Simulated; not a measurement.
Two isomers of C2H4FNOSi: A = `OC1([SiH3])N=C1F`, B = `OC(F)=C=N[SiH3]`.

Isolated molecules relaxed with PBE0-D4/def2-TZVP; ΔE leaves out vibrations. CBS: MP2 limit from def2 TZ/QZ plus the TZ coupled-cluster correction, frozen cores. Functionals use def2-TZVPP. One conformer a species, not always the lowest.

Problem. Which is lower in electronic energy at CCSD(T)/CBS, and by how much? (An estimate is asked.)

Solution. The program gave: B, by 17.0 kcal/mol.

Problem. Give E(B) − E(A) in kcal/mol with CCSD/def2-TZVPP, ωB97M-V, MP2/def2-TZVPP, PBE-D4, HF/def2-TZVPP, PBE0-D4, B2PLYP. (Best estimate.)

Solution. The program gave: CCSD/def2-TZVPP -18.3, ωB97M-V -17.9, MP2/def2-TZVPP -14.4, PBE-D4 -17.3, HF/def2-TZVPP -24.9, PBE0-D4 -17.3, B2PLYP -20.1. None reverses the order clearly.

Largest T1 diagnostic: 0.014.

In def2-TZVPP, CCSD(T) changes the Hartree–Fock value by +8.0 kcal/mol (the triples alone add +1.4 kcal/mol) and MP2 changes it by +10.5 kcal/mol. The D4 term adds +0.9 kcal/mol with B3LYP and +0.4 kcal/mol with PBE0; it sums over pairs of atoms, weighted by their polarisabilities, and B3LYP, whose exchange is more repulsive, gets the larger term.

B3LYP here is the variant with VWN-RPA as its local correlation; programs differ in this.

Wall-clock times of runs on species here (10 atoms): PBE-D4/def2-TZVPP single point (2 runs), 2 to 2.4 s each; B97M-V/def2-TZVPP single point, 8 s; PBE0-D4/def2-TZVP relaxation (2 runs), 35 to 41 s each; CCSD(T)/def2-TZVPP single point (2 runs), 3 to 3.2 min each. They ran on 4 threads of Arm Neoverse V2. The hosts were shared, so the times are rough. The program was a development build.
